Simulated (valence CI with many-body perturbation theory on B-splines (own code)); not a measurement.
Cn98+: E2 decay

Method: configuration interaction combined with many-body perturbation theory (CI+MBPT): four valence electrons over a frozen Dirac-Fock core [Ne], radial functions for each j: 11 s, 11 p, 10 d, 8 f, 5 g, 2 h, with the one-electron correlation potential Σ1, the two-electron term Σ2, the three-electron term Σ3, Breit, model QED; selected CI, second order for the rest, scaled by the run's own slope (own B-spline code, finite nucleus).

The last digits are not significant, and no measured levels were compared; by estimate large intervals hold to a few tenths of a per cent, small ones and those within an open d or f shell to about a per cent. Among the levels kept, up to 890 cm⁻¹ of a level comes from second order outside the variational space, and about a tenth of that is noise between levels of different J, which matters for small intervals. The start configuration was taken from a lighter ion of the sequence.

Lines 51 to 65 of 65 in falling wavelength, among levels below 84708 × 10³ cm⁻¹, chosen from the decays that carry over 1 % of a level's rate. Wavelengths and rates use the calculated energies. Electric multipoles are in the length gauge, E1 and E2 with the static RPA response of the core. S is in atomic units (e²a₀⁴ for E2 and M2, e²a₀⁶ for E3), for M1 in squared Bohr magnetons. Weak lines are less certain than strong ones. Lines between different terms over intervals too small for the method are left out, as are lines whose strength nearly cancels. The highest levels of a list are the least certain.

Levels are named by their leading jj configuration (3d3/2^4 stands for four electrons in 3d with j = 3/2), which in mixed levels can hold well under half, so a name can repeat and another be missing. Letters in brackets count levels of one name in rising energy.

```
λ vac (nm)                           Upper                   Lower  Type   A (s⁻¹)  S (a.u.)
    0.2881       (3p1/2^2 3d3/2 3d5/2) J=2  (3s 3p1/2^2 3d3/2) J=2    E2  4.30e+10  3.82e-05
    0.2880           (3p1/2^2 3d5/2^2) J=4  (3s 3p1/2^2 3d5/2) J=3    E2  1.82e+11  2.90e-04
    0.2880          (3s 3p1/2 3d5/2^2) J=0  (3s^2 3p1/2 3d5/2) J=2    E2  1.54e+11  2.72e-05
    0.2879  (3s 3p1/2 3d3/2 3d5/2) J=1 [b]  (3s^2 3p1/2 3d3/2) J=2    E2  1.49e+11  7.92e-05
    0.2878       (3p1/2^2 3d3/2 3d5/2) J=4  (3s 3p1/2^2 3d3/2) J=2    E2  1.31e+11  2.08e-04
    0.2875      (3s 3p1/2 3d3/2 3d5/2) J=0  (3s^2 3p1/2 3d3/2) J=2    E2  1.78e+11  3.13e-05
    0.2874      (3s 3p1/2 3p3/2 3d5/2) J=0  (3s^2 3p1/2 3p3/2) J=2    E2  1.73e+11  3.03e-05
    0.2872       (3p1/2^2 3d3/2 3d5/2) J=2  (3s 3p1/2^2 3d3/2) J=1    E2  9.62e+10  8.39e-05
    0.2864       (3p1/2^2 3d3/2 3d5/2) J=1  (3s 3p1/2^2 3d3/2) J=1    E2  1.29e+11  6.68e-05
    0.2863      (3s 3p1/2 3d5/2^2) J=1 [b]  (3s^2 3p1/2 3d5/2) J=3    E2  1.27e+11  6.55e-05
    0.2856           (3p1/2^2 3d5/2^2) J=0  (3s 3p1/2^2 3d5/2) J=2    E2  2.97e+11  5.03e-05
    0.2025          (3s 3p1/2^2 4p1/2) J=0  (3s 3p1/2^2 3p3/2) J=2    E2  2.42e+12  7.35e-05
    0.2019          (3s^2 3p1/2 4p1/2) J=0  (3s^2 3p1/2 3p3/2) J=2    E2  2.50e+12  7.49e-05
    0.1693          (3s^2 3p1/2 4p3/2) J=2  (3s^2 3p1/2 3p3/2) J=2    E2  1.08e+12  6.74e-05
    0.1202          (3s^2 3p1/2 4p3/2) J=2      (3s^2 3p1/2^2) J=0    E2  1.25e+12  1.40e-05
```

The run behind this took 2.2 min of wall time on one thread of Arm Neoverse V2. The host was shared with other jobs.
